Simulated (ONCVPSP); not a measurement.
**Pseudopotential generation for Ta: ONCV, PBE, scalar-relativistic.**

```json
{
 "Element": "tantalum (Ta)",
 "Generator": "ONCVPSP 4.0.1",
 "Type": "optimised norm-conserving Vanderbilt (ONCV)",
 "Functional": "PBE",
 "Relativity": "scalar-relativistic",
 "Frozen core": "[Kr] 4d10 4f14 5s2",
 "Valence charge": "11",
 "Reference configuration": "5p6 5d3 6s1.75 6p0.25",
 "Partial waves": "6s: rc 2.50 bohr, ncon 4, nbas 9, qcut 2.5 1/bohr, 1 projector; 5p+6p: rc 2.25 bohr, ncon 4, nbas 9, qcut 6.6 1/bohr, 2 projectors; 5d: rc 2.55 bohr, ncon 4, nbas 9, qcut 5.7 1/bohr, 2 projectors, debl 1.5 Ha",
 "Local potential": "polynomial inside 1.60 bohr (lpopt 4, dvloc0 0 Ha)",
 "Core correction": "none"
}
```

All-electron outer shells of the reference configuration (PBE, scalar-relativistic, ld1.x):

| shell | level (eV) | outermost node (bohr) | outermost maximum (bohr) |
| --- | --- | --- | --- |
| 5s | -73.40 | 0.54 | 0.98 |
| 5p | -39.80 | 0.58 | 1.13 |
| 4f | -25.10 | – | 0.44 |
| 6s | -5.70 | 1.32 | 2.74 |
| 5d | -3.93 | 0.65 | 1.58 |
| 6p | -1.59 | 1.59 | 3.85 |

**Question.** Estimate the cutoffs (Ha) at which the residual kinetic energy of the hardest occupied pseudo-wave falls to 1 and 0.1 mHa per electron.

**Answer.** 12 Ha and 14 Ha.

**Question.** Does the potential have ghost states?

**Answer.** Ghosts flagged at negative energy: s at -46.8 eV; no localised positive-energy state flagged. A true bound ghost makes a file unfit for plane-wave use.

Its largest configuration-test error is -13 meV (5p6 5d4 6s1 6p0). 1 of 4 tests not solved or not reliable.

Run time: the ONCVPSP run behind this took 3.8 s of wall time on one thread (processor not recorded).
